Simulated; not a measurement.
Consider the hydrogen abstraction from the Sn–H bond: `O=C=[N][SnH3]` + Cl• → `O=C=[N][SnH2]`• + HCl.

Program: an electronic-structure code. Geometries: PBE0-D4/def2-TZVP. ΔE: electronic, gas phase. CCSD(T)/CBS is the MP2 limit (def2-TZVPP, def2-QZVPP) plus CCSD(T) − MP2 in def2-TZVPP, frozen cores. This one scheme is used for every species, atoms too. No spin–orbit coupling; open shells (•) take unrestricted orbitals. Spin–orbit coupling would lower the free atoms: a little for Cl. def2 core potentials past Kr. Bonds to Sn are less sure, by a few kJ/mol each and by 10 to 20 or more in all where they break to atoms, as the def2 sets lack core-valence functions.

```tsv
species	CCSD/def2-TZVPP energy (Eh)
`O=C=[N][SnH3]`	-383.25988
Cl•	-459.65888
`O=C=[N][SnH2]`•	-382.63413
HCl	-460.32332
```

Question: Work out ΔE.

Answer: ΔE = (-382.63413) + (-460.32332) − (-383.25988) − (-459.65888) = -0.03869 Eh = -24.3 kcal/mol. CCSD(T)/CBS gives -27.0 kcal/mol.

Largest T1 diagnostic among the species: 0.018.

From BLYP to BHLYP (50 % exact exchange), in def2-TZVPP and without D4, ΔE moves by +6.5 kcal/mol. At CCSD(T), def2-SVP lies +4.1 kcal/mol from the extrapolated value and def2-TZVPP +1.5 kcal/mol.

Wall-clock times of runs on species here (2 to 7 atoms): CCSD(T)/def2-QZVPP single point, 0.95 s on 2 threads; CCSD(T)/def2-TZVPP single point (3 runs), 0.25 to 71 s each on 2 to 4 threads. They ran on Arm Neoverse V2 or Intel Xeon Platinum 8581C (where recorded). Some hosts were shared with other jobs. The program was a development build.
